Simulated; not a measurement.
Gas-phase reaction R1 → P1 + P2, each structure at its B3LYP-D3(BJ)/def2-TZVP stationary point, reached from a drawn start (curvature not checked).
R1: F4MoO (SMILES [O]=[Mo]([F])([F])([F])[F]), charge 0, multiplicity 1.
P1, F3MoO (SMILES [O]=[Mo]([F])([F])[F]) (charge 0, multiplicity 2, Z-matrix in Å and degrees):
```
Mo
O 1 1.6618
F 1 1.8592 2 122.12
F 1 1.8643 2 108.18 3 129.23
F 1 1.8643 2 108.21 4 101.49
```
P2: F atom, charge 0, multiplicity 2.

| level | reaction energy (eV) | cost |
|---|---|---|
| HF/def2-SVP | 1.432 | - |
| HF/def2-TZVPP | 1.672 | - |
| HF/def2-QZVPP | 1.717 | - |
| PBE/def2-TZVPP | 5.159 | ×1 |
| B97M-V/def2-TZVPP | 4.863 | ×3 |
| BHLYP/def2-TZVPP | 3.670 | ×2 |
| CAM-B3LYP/def2-TZVPP | 4.477 | ×3 |
| wB97X-V/def2-TZVPP | 4.473 | ×6 |
| MP2/def2-SVP | 5.071 | - |
| MP2/def2-QZVPP | 5.175 | ×7 |
| SCS-MP2/def2-SVP | 4.747 | - |
| CCSD/def2-SVP | 3.733 | - |
| CCSD/def2-TZVPP | 3.882 | - |
| CCSD(T)/def2-TZVPP | 4.280 | ×60 |

P less R. No zero-point or thermal terms; singlets are restricted closed shells; open shells are unrestricted; no spin–orbit coupling. The spin states of the d-block species are the ones drawn and need not be the lowest.

Frozen-core correlation throughout.

The values were computed with Gaussian orbitals. All values are computed, each at the level named. Elements past Kr take the def2 small-core potentials, without spin–orbit coupling.

Costs are rough ratios of core time to PBE/def2-TZVPP (about 9 s over the structures, on one shared machine); a dash marks a level with no comparable run of its own.
